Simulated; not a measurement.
A barrier at the coupled-cluster level

Start structure (Si$_{2}$H$_{5}$O$_{2}$F$_{3}$, singlet), relaxed at PBE0-D4/def2-TZVP:

Si1  (-0.758, 1.369, 0.395)
O2  (-1.161, -0.078, -0.108)
Si3  (-0.668, -1.587, -0.566)
F4  (-2.063, 2.224, 0.583)
F5  (0.145, 2.158, -0.628)
F6  (-0.025, 1.365, 1.791)
H7  (2.236, 0.602, -0.454)
O8  (1.854, -0.082, 0.102)
H9  (0.026, -2.264, 0.552)
H10  (0.189, -1.505, -1.770)
H11  (-1.911, -2.326, -0.894)
H12  (2.136, 0.124, 0.997)
(Å)

The step: Si₂H₃OF₃ ([F][Si]([F])([F])[O][SiH3]) + H₂O → SiHOF₃ ([OH][Si]([F])([F])[F]) + SiH₄O ([OH][SiH3]); bonds formed: Si1–O8, O2–H7; bonds broken: Si1–O2, H7–O8. Computed with an electronic-structure code (basis: def2-TZVPP and def2-QZVPP); correlated methods freeze the cores. Extrapolation: Hartree–Fock as exp(−7.88 √X), correlation as X^−2.97. Energies below are by CCSD(T) at an estimated basis limit (MP2 extrapolated from triple and quadruple zeta, plus CCSD(T) − MP2 in triple zeta).

(1) What are the electronic barrier and the energy of the step, from the start structure to the end structure? (Judge from chemistry; the value comes from the calculation.)

The T1 diagnostic stays at or below 0.012.

## Answers

(1) The calculation gives: Barrier 30.10 kcal/mol; step energy 7.82 kcal/mol (uphill); reverse barrier, their difference, 22.28 kcal/mol. Barrier and step energy count from the start structure, the reverse barrier from the end structure.

The saddle point: One imaginary mode of 873i cm⁻¹.
```json
{"pair": "Si1–O8", "start (Å)": "3.00", "saddle (Å)": "1.80", "end (Å)": "1.62"}
{"pair": "O2–H7", "start (Å)": "3.48", "saddle (Å)": "1.11", "end (Å)": "0.96"}
{"pair": "Si1–O2", "start (Å)": "1.58", "saddle (Å)": "1.79", "end (Å)": "2.91"}
{"pair": "H7–O8", "start (Å)": "0.96", "saddle (Å)": "1.33", "end (Å)": "2.30"}
```

Zero-point energy (harmonic, PBE0-D4): ZPE is 40.31 kcal/mol at the start and 39.00 kcal/mol at the saddle, so the barrier goes from 30.10 to 28.80 kcal/mol.

Labels in which every atom is bracketed show which atoms are joined, not bond orders.

For scale, one of the runs: CCSD(T)/def2-TZVPP, 309 basis functions, launched by `dft run in.yaml --threads 4 --pin off --events-out ev --progress --plain --max-ram 46080MiB --backend cuda --devices 0, --max-vram 37GiB`. Hardware: 4 CPU threads of an AMD EPYC 7R13 and a share of one NVIDIA H100, shared host. Wall time 7 s; peak host memory 0.87 GiB.
